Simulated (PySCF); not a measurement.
Predicted microwave data (PBE0/pcSseg-1 in PySCF (dipole) on a GFN2-xTB geometry, gas phase) for one isomer of C5H11ClSSi2:

| Property | Result |
| --- | --- |
| Rotational constants | A = 1249, B = 401.9, C = 373.4 MHz |
| Dipole components | \|μa\| = 1.61 D, \|μb\| = 0.57 D, \|μc\| = 0.13 D |
| Inertial defect | -308.66 u·Å² |
| κ | -0.93 |

Task: Which candidate fits, each taken in the one conformer that was computed?
A. `[CH3:1][C:2](=[S:3])[CH2:4]/[CH:5]=[C:6](\[Cl:7])[SiH2:8][SiH3:9]` with C1–C2–C4–C5 -84°, C2–C4–C5–C6 103°, C5–C6–Si8–Si9 113°
B. `[SiH3:1]/[CH:2]=[C:3](/[Cl:4])[S:5][SiH2:6][CH:7]1[CH2:8][CH2:9]1` with C2–C3–S5–Si6 -152°, C3–S5–Si6–C7 50°, S5–Si6–C7–C8 -140°

Result: A. It is CC(=S)C/C=C(\Cl)[SiH2][SiH3], a near-prolate asymmetric top, point group C1. The candidates at the same level (rigid rotor, commonest isotopes):

```json
{"SMILES": "CC(=S)C/C=C(\\Cl)[SiH2][SiH3]", "A (MHz)": "1249", "B (MHz)": "401.9", "C (MHz)": "373.4", "μa (D)": "1.61", "μb (D)": "0.57", "μc (D)": "0.13", "Δ (u·Å²)": "-308.66", "point group": "C1", "rotor": "near-prolate asymmetric top"}
{"SMILES": "[SiH3]/C=C(/Cl)S[SiH2]C1CC1", "A (MHz)": "1367", "B (MHz)": "479.9", "C (MHz)": "443.8", "μa (D)": "1.67", "μb (D)": "0.00", "μc (D)": "1.06", "Δ (u·Å²)": "-284.23", "point group": "C1", "rotor": "near-prolate asymmetric top"}
```

`[SiH3]/C=C(/Cl)S[SiH2]C1CC1` has B 19 % too high. No structure here is proved a minimum.

Timing: of two timed runs behind this (PBE0/pcSseg-1 NMR shielding; inputs of 20 atoms), the shorter needed 74 s of wall time and the longer 2.1 min, on one thread of Arm Neoverse N1 or Arm Neoverse V1. The hosts were shared with other jobs.
